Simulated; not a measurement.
Consider the ligand exchange at a Ge–C bond: `[GeH3][CH]1[SiH2][SiH2]1` + `N[SiH](F)Cl` → `F[SiH](Cl)[NH][GeH3]` + `C1[SiH2][SiH2]1`.

Calculated with an electronic-structure code (gas phase, PBE0-D4/def2-TZVP geometries, no zero-point term in ΔE). CCSD(T)/CBS adds triple-zeta CCSD(T) − MP2 to the extrapolated MP2 energy (def2 sets, frozen cores). DFT in def2-TZVPP. B3LYP here is the variant with VWN-RPA as its local correlation; programs differ in this. For Ge outer-core shells are correlated without core-valence functions, which leaves a few kJ/mol of doubt a bond. Scalar relativity is left out up to krypton. One conformer a species, not always the lowest.

`[GeH3][CH]1[SiH2][SiH2]1`:

Z-matrix (Å, degrees):
```
Ge
C 1 1.941
H 1 1.540 2 110.7
H 1 1.540 2 110.7 3 121.2
H 1 1.540 2 108.7 3 -119.4
Si 2 1.895 1 118.0 3 161.4
Si 2 1.895 1 118.0 3 77.2
H 2 1.090 1 111.1 3 -60.7
H 6 1.482 2 116.0 1 0.4
H 6 1.482 2 116.2 1 136.5
H 7 1.482 2 116.2 1 -136.6
H 7 1.482 2 116.0 1 -0.4
```

`N[SiH](F)Cl`:

Z-matrix (Å, degrees):
```
Si
F 1 1.593
Cl 1 2.039 2 105.8
N 1 1.685 2 114.5 3 -118.7
H 1 1.471 2 106.2 3 118.7
H 4 1.006 1 122.2 2 81.4
H 4 1.006 1 121.7 2 -76.3
```

`F[SiH](Cl)[NH][GeH3]`:

```xyz
10

F    -2.430   -0.806   -0.060
Si   -1.343    0.079    0.697
Cl   -1.768   -0.120    2.686
N     0.244   -0.414    0.410
Ge    1.348    0.126   -0.972
H    -1.547    1.466    0.250
H     0.607   -1.162    0.983
H     0.619    1.283   -1.665
H     1.580   -1.039   -1.947
H     2.690    0.587   -0.381
```

`C1[SiH2][SiH2]1`:

Z-matrix (Å, degrees):
```
C
Si 1 1.897
Si 1 1.897 2 72.6
H 1 1.088 2 117.1 3 112.0
H 1 1.088 2 117.1 3 -112.1
H 2 1.482 1 116.2 3 -111.6
H 2 1.482 1 116.2 3 111.6
H 3 1.482 1 116.2 2 111.6
H 3 1.482 1 116.2 2 -111.6
```

Task: Is it downhill or uphill in electronic energy at CCSD(T)/CBS, and by how much? (Best estimate.)

Result: Computed: Nearly level: ΔE = +0.7 kJ/mol.

Task: What do these levels give: PBE-D4, PBE0-D4, B3LYP-D4, ωB97X-V, B2PLYP, PBE0, MP2/def2-TZVPP, CCSD/def2-TZVPP, MP2/def2-QZVPP, SCS-MP2/def2-QZVPP, MP2/CBS(def2), CCSD/CBS(def2)? (An estimate is asked.)

Result: The calculation gave: PBE-D4 -0.3, PBE0-D4 -0.1, B3LYP-D4 -5.4, ωB97X-V -5.3, B2PLYP -6.3, PBE0 -2.2, MP2/def2-TZVPP 1.3, CCSD/def2-TZVPP -4.4, MP2/def2-QZVPP 3.0, SCS-MP2/def2-QZVPP -2.1, MP2/CBS(def2) 4.8, CCSD/CBS(def2) -0.9 kJ/mol.

Largest T1 diagnostic among the species: 0.013.

The D4 term adds +4.0 kJ/mol with B3LYP and +2.1 kJ/mol with PBE0; it sums over pairs of atoms, weighted by their polarisabilities, and B3LYP, whose exchange is more repulsive, gets the larger term. In def2-TZVPP, CCSD(T) changes the Hartree–Fock value by +11.8 kJ/mol (the triples alone add +1.6 kJ/mol) and MP2 changes it by +15.9 kJ/mol.

Wall times of runs on species here (7 to 12 atoms): PBE-D4/def2-TZVPP single point (4 runs), 2.3 to 4.1 s each on 2 to 4 threads; PBE0-D4/def2-TZVPP single point (4 runs), 3 to 13 s each on 2 to 4 threads; wB97X-V/def2-TZVPP single point (4 runs), 6.5 to 14 s each on 2 to 4 threads; MP2/def2-QZVPP single point (4 runs), 18 to 44 s each on 2 to 4 threads; PBE0-D4/def2-TZVP vibrational analysis (2 runs), 73 s to 2.3 min each on 2 threads; CCSD(T)/def2-TZVPP single point (4 runs), 31 s to 6.2 min each on 2 to 4 threads. They ran on various AMD EPYC, Arm Neoverse and Intel Xeon processors (where recorded). Some hosts were shared, so the times are rough. The program was a development build.
